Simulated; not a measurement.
Cm III, 94 electrons, occupied as [Rn] 5f8 (the NIST ground configuration).

Calculated with a radial shooting solver on a logarithmic mesh with Libxc functionals: scalar-relativistic Kohn-Sham, PBE, spin-polarised, spherical densities, finite nucleus; open shells are filled with parallel spins first (spin-orbit coupling, left out, can overturn this in heavy ions); Fermi nuclear charge, rms radius 5.8153 fm.

Energy parts (eV):
part                       energy
total                  -848964.42
kinetic                1015854.65
electron-nucleus      -2163890.49
Hartree                 312945.00
exchange-correlation    -13873.59

Orbitals (lengths in bohr, moments of r in powers of bohr):
orbital  occ.  eigenvalue (eV)      <r^2>   <1/r>
1s up       1        -128711.2  0.0002317   132.6
1s down     1        -128711.2  0.0002317   132.6
2s up       1        -24478.22   0.003441   31.29
2s down     1        -24478.20   0.003441   31.29
2p up       3        -20034.45   0.003149   25.51
2p down     3        -20034.43   0.003148   25.51
3s up       1        -6274.582    0.02205   11.49
3s down     1        -6273.912    0.02205   11.49
3p up       3        -5052.963    0.02404   9.879
3p down     3        -5052.257    0.02404   9.880
3d up       5        -4058.668    0.02010   9.118
3d down     5        -4058.116    0.02009   9.118
4s up       1        -1647.372     0.1008   5.029
4s down     1        -1646.945     0.1008   5.029
4p up       3        -1248.787     0.1189   4.376
4p down     3        -1248.436     0.1189   4.376
4d up       5        -870.6652     0.1291   3.952
4d down     5        -870.2748     0.1290   3.952
4f up       7        -478.8002     0.1250   3.613
4f down     7        -478.1652     0.1249   3.613
5s up       1        -382.6817     0.4217   2.298
5s down     1        -380.5749     0.4198   2.305
5p up       3        -257.1893     0.5401   1.968
5p down     3        -254.4292     0.5372   1.976
5d up       5        -131.2473     0.7407   1.644
5d down     5        -127.9002     0.7369   1.651
5f up       7         -18.0987      1.940   1.070
5f down     1         -14.8086      2.157   1.044
6s up       1         -67.6105      2.046  0.9773
6s down     1         -64.3706      2.085  0.9667
6p up       3         -38.0932      3.209  0.7639
6p down     3         -35.6996      3.335  0.7477
6d up       0         -13.5781      8.291  0.4704
6d down     0         -12.5159      9.056  0.4481
7s up       0         -15.2226      12.61  0.3721
7s down     0         -14.5473      13.13  0.3641
7p up       0          -9.9951      21.02  0.2868
7p down     0          -9.5218      22.10  0.2806

The highest occupied level is 5f down at -14.809 eV. The configuration is held as typed, so some empty levels lie below it. Summed over all electrons, <r^2> = 55.33 bohr^2, which gives a Langevin (diamagnetic) susceptibility term of -43.8 x 10^-6 cm^3/mol. The electron density at the nucleus is 9.65e+06 e/bohr^3 (large components only).

The calculation behind this needed 0.48 s on one thread (processor not recorded).
